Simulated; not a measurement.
Reactions of `CC1[SiH2]C1C#N`.

Program: an electronic-structure code. Geometries: PBE0-D4/def2-TZVP. ΔE: electronic, gas phase. CBS: MP2 limit from def2 TZ/QZ plus the TZ coupled-cluster correction, frozen cores. This one scheme is used for every species, atoms too. Functionals use def2-TZVPP. Open shells (•) are unrestricted, without spin–orbit coupling. Spin–orbit coupling would lower the free atoms: a little for C, Si. Each species was taken in one conformer, which may not be the lowest.

```csv
reaction,CCSD(T)/CBS(def2) (kJ/mol)
`C[C@H]1[SiH2][C@@H]1C#N` + HCl → `C[C@H]1[SiH2][C@@H]1Cl` + `C#N`,71
`C[C@H]1[SiH2][C@@H]1C#N` → 4 C• + 7 H• + N• + Si•,?
`C[C@H]1[SiH2][C@@H]1C#N` + NH₃ → `N#CN` + `CC1C[SiH2]1`,55
`C[C@H]1[SiH2][C@@H]1C#N` + H₂O → `N#CO` + `CC1C[SiH2]1`,101
`C[C@H]1[SiH2][C@@H]1C#N` + H₂ → `CC1C[SiH2]1` + `C#N`,-15
```

Problem. Fill in the missing values. (Best estimate.)

Solution. The calculation gave: `C[C@H]1[SiH2][C@@H]1C#N` → 4 C• + 7 H• + N• + Si•: +5262.3 kJ/mol.

Largest T1 diagnostic: 0.014, for `N#CO`.

Wall-clock times of runs on species here: PBE0-D4/def2-TZVP vibrational analysis (10 runs), 0.15 s to 11 min each. They ran on 2 to 4 threads of various AMD EPYC, Arm Neoverse and Intel Xeon processors (where recorded). Some shared hosts; development build.
